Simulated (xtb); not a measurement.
xtb input (GFN2-xTB):

```bash
xtb mol.xyz --gfn 2 --sp --chrg -1 --uhf 0
```
mol.xyz:
```
17

C      2.46081496    -0.22211342     0.11832726
C      1.06656662    -0.68773153    -0.14426914
C      0.01882799     0.20855773    -0.29968199
C      0.08860276     1.60101801    -0.26877716
C     -1.36739594    -0.39583920    -0.46969187
C     -2.16303324    -0.45530780     0.84043394
H      3.16283481    -1.06117091     0.18959000
H      2.84023324     0.45239150    -0.67295246
H      2.55994069     0.36317708     1.05421764
H      0.86975817    -1.75417714    -0.16417683
H      1.01693985     2.12739204    -0.08482585
H     -0.79827847     2.20367412    -0.43190981
H     -1.93579265     0.19057141    -1.20162745
H     -1.27459103    -1.40860440    -0.87619945
H     -2.28984196     0.54752691     1.25223216
H     -1.62139794    -1.05114711     1.57898081
H     -3.15610340    -0.90113604     0.69862509
```

End of the output:

```
         :::::::::::::::::::::::::::::::::::::::::::::::::::::
         ::                     SUMMARY                     ::
         :::::::::::::::::::::::::::::::::::::::::::::::::::::
         :: total energy             -18.551207427538 Eh    ::
         :: gradient norm              0.024722057765 Eh/a0 ::
         :: HOMO-LUMO gap              3.593548260570 eV    ::
         ::.................................................::
         :: SCC energy               -18.842253583746 Eh    ::
         :: -> isotropic ES            0.121078246260 Eh    ::
         :: -> anisotropic ES          0.025831785246 Eh    ::
         :: -> anisotropic XC          0.010323836448 Eh    ::
         :: -> dispersion             -0.012027617876 Eh    ::
         :: repulsion energy           0.291046156208 Eh    ::
         :: add. restraining           0.000000000000 Eh    ::
         :: total charge              -1.000000000000 e     ::
         :::::::::::::::::::::::::::::::::::::::::::::::::::::

           -------------------------------------------------
          |                Property Printout                |
           -------------------------------------------------

    * Orbital Energies and Occupations

         #    Occupation            Energy/Eh            Energy/eV
      -------------------------------------------------------------
         1        2.0000           -0.4438118             -12.0767
       ...           ...                  ...                  ...
         6        2.0000           -0.3323083              -9.0426
         7        2.0000           -0.3227835              -8.7834
         8        2.0000           -0.2982884              -8.1168
         9        2.0000           -0.2960112              -8.0549
        10        2.0000           -0.2875386              -7.8243
        11        2.0000           -0.2827361              -7.6936
        12        2.0000           -0.2753013              -7.4913
        13        2.0000           -0.2489249              -6.7736
        14        2.0000           -0.2311774              -6.2907
        15        2.0000           -0.2034648              -5.5366
        16        2.0000           -0.2015729              -5.4851
        17        2.0000           -0.1600395              -4.3549
        18        2.0000           -0.0503885              -1.3711 (HOMO)
        19                          0.0816719               2.2224 (LUMO)
        20                          0.2764650               7.5230
        21                          0.3044313               8.2840
        22                          0.3100621               8.4372
        23                          0.3116111               8.4794
        24                          0.3260275               8.8717
        25                          0.3387039               9.2166
        26                          0.3484772               9.4825
        27                          0.3763124              10.2400
        28                          0.3793255              10.3220
        29                          0.4015467              10.9266
       ...                                ...                  ...
        35                          0.8162060              22.2101
      -------------------------------------------------------------
                  HL-Gap            0.1320605 Eh            3.5935 eV
             Fermi-level            0.0156417 Eh            0.4256 eV

     #   Z          covCN         q      C6AA      α(0)
     1   6 C        3.748    -0.046    21.463     6.608
     2   6 C        2.893    -0.193    33.069     9.428
     3   6 C        2.941    -0.030    28.740     8.792
     4   6 C        2.841    -0.222    33.939     9.547
     5   6 C        3.809    -0.039    21.258     6.563
     6   6 C        3.748    -0.077    22.039     6.696
     7   1 H        0.924    -0.042     3.895     3.086
     8   1 H        0.922    -0.032     3.681     3.001
     9   1 H        0.922    -0.036     3.765     3.035
    10   1 H        0.925    -0.086     5.100     3.532
    11   1 H        0.925    -0.081     4.946     3.478
    12   1 H        0.925    -0.096     5.420     3.641
    13   1 H        0.924    -0.015     3.334     2.856
    14   1 H        0.924    -0.016     3.358     2.866
    15   1 H        0.924     0.016     2.791     2.613
    16   1 H        0.924     0.012     2.856     2.643
    17   1 H        0.924    -0.017     3.378     2.874

 Mol. C6AA /au·bohr⁶  :       2735.963984
 Mol. C8AA /au·bohr⁸  :      57822.407276
 Mol. α(0) /au        :         81.257536

Wiberg/Mayer (AO) data.
largest (>0.10) Wiberg bond orders for each atom

 ---------------------------------------------------------------------------
     #   Z sym  total        # sym  WBO       # sym  WBO       # sym  WBO
 ---------------------------------------------------------------------------
     1   6 C    3.978 --     2 C    1.022     7 H    0.988     8 H    0.975
                             9 H    0.972
     2   6 C    3.766 --     3 C    1.454     1 C    1.022    10 H    0.966
                             4 C    0.277
     3   6 C    3.961 --     4 C    1.484     2 C    1.454     5 C    0.984
     4   6 C    3.770 --     3 C    1.484    11 H    0.976    12 H    0.974
                             2 C    0.277
     5   6 C    3.979 --     6 C    1.006     3 C    0.984    14 H    0.978
                            13 H    0.977
     6   6 C    3.995 --     5 C    1.006    16 H    0.990    15 H    0.989
                            17 H    0.988
     7   1 H    0.998 --     1 C    0.988
     8   1 H    0.999 --     1 C    0.975
     9   1 H    0.999 --     1 C    0.972
    10   1 H    0.993 --     2 C    0.966
    11   1 H    0.993 --     4 C    0.976
    12   1 H    0.991 --     4 C    0.974
    13   1 H    1.000 --     5 C    0.977
    14   1 H    1.000 --     5 C    0.978
    15   1 H    1.000 --     6 C    0.989
    16   1 H    1.000 --     6 C    0.990
    17   1 H    0.999 --     6 C    0.988
 ---------------------------------------------------------------------------

Topologies differ in total number of bonds
Writing topology from bond orders to xtbtopo.mol

molecular dipole:
                 x           y           z       tot (Debye)
 q only:       -0.883      -0.668       0.269
Note: The following floating-point exceptions are signalling: IEEE_UNDERFLOW_FLAG IEEE_DENORMAL
normal termination of xtb
   full:       -0.922      -0.700       0.343       3.070
molecular quadrupole (traceless):
                xx          xy          yy          xz          yz          zz
 q only:       -4.221       0.829      -2.502      -0.162       0.925       6.723
  q+dip:       -2.496       0.659      -1.303       0.743       0.860       3.799
   full:       -2.279       0.881      -1.859       0.604       0.880       4.138

           -------------------------------------------------
          | TOTAL ENERGY              -18.551207427538 Eh   |
          | GRADIENT NORM               0.024722057765 Eh/α |
          | HOMO-LUMO GAP               3.593548260570 eV   |
           -------------------------------------------------

------------------------------------------------------------------------
------------------------------------------------------------------------
 total:
 SCF:
```

It need not be the lowest isomer of its formula. Whether it binds its extra electron was not tested at this geometry.
